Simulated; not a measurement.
Reactions of `[OH][Sc]([F])[O][SiH3]`.

Isolated molecules relaxed with PBE0-D4/def2-TZVP; ΔE leaves out vibrations. CCSD(T)/CBS is the MP2 limit (def2-TZVPP, def2-QZVPP) plus CCSD(T) − MP2 in def2-TZVPP, frozen cores. This one scheme is used for every species. Functionals use def2-TZVPP. B3LYP here is the variant with VWN-RPA as its local correlation; programs differ in this. For Br, Sc outer-core shells are correlated without core-valence functions, which leaves a few kJ/mol of doubt a bond. Scalar relativity is left out up to krypton. One conformer a species, not always the lowest.

| reaction | B2PLYP (kcal/mol) | CCSD/CBS(def2) (kcal/mol) | B3LYP-D4 (kcal/mol) | PBE-D4 (kcal/mol) |
| --- | --- | --- | --- | --- |
| `[OH][Sc]([F])[O][SiH3]` + HBr → `[SiH3]Br` + `[OH][Sc]([OH])[F]` | 5.4 | 5.2 | 5.4 | 2.6 |
| `[OH][Sc]([F])[O][SiH3]` + H₂O → `[OH][Sc]([OH])[O][SiH3]` + H–F | 13.5 | 12.0 | 13.7 | 14.3 |
| `[OH][Sc]([F])[O][SiH3]` + `N[SiH2]S` → `[SiH3]N[SiH2]S` + `[OH][Sc]([OH])[F]` | 13.5 | 13.4 | 12.6 | 11.2 |
| `[OH][Sc]([F])[O][SiH3]` + HCl → `[OH][Sc]([F])[Cl]` + `O[SiH3]` | -5.1 | -4.0 | -4.9 | -5.7 |
| `[OH][Sc]([F])[O][SiH3]` + `O[CH2][ZnH]` → `[SiH3]O[CH2][ZnH]` + `[OH][Sc]([OH])[F]` | 3.7 | 4.1 | 3.5 | 3.8 |
| `[OH][Sc]([F])[O][SiH3]` + `[OH][Sc]([F])[Cl]` → `[F][Sc]([Cl])[O][SiH3]` + `[OH][Sc]([OH])[F]` | 0.7 | 0.5 | 0.7 | 0.7 |
| `[OH][Sc]([F])[O][SiH3]` + HCl → `[F][Sc]([Cl])[O][SiH3]` + H₂O | -10.2 | -10.9 | -10.4 | -10.6 |
| `[OH][Sc]([F])[O][SiH3]` + H₂O → `[OH][Sc]([OH])[F]` + `O[SiH3]` | 5.9 | 7.4 | 6.2 | 5.6 |

**Question.** Give the CCSD(T)/CBS values in the same order. (Estimate.)

**Answer.** The program gave: 5.0, 11.9, 13.0, -4.0, 4.0, 0.5, -10.9, 7.5 kcal/mol.

Largest T1 diagnostic: 0.016, for `[OH][Sc]([OH])[F]`.

Wall times of runs on species here (2 to 10 atoms): CCSD(T)/def2-QZVPP single point (5 runs), 0.75 to 89 s each on 2 to 4 threads; PBE0-D4/def2-TZVP vibrational analysis (14 runs), 0.8 s to 2.2 min each on 2 to 4 threads, plus one NVIDIA H100 GPU for one of the runs. They ran on AMD EPYC 7R13 or Arm Neoverse V1 (where recorded). Some hosts and some GPUs were shared, and the program was a development build.
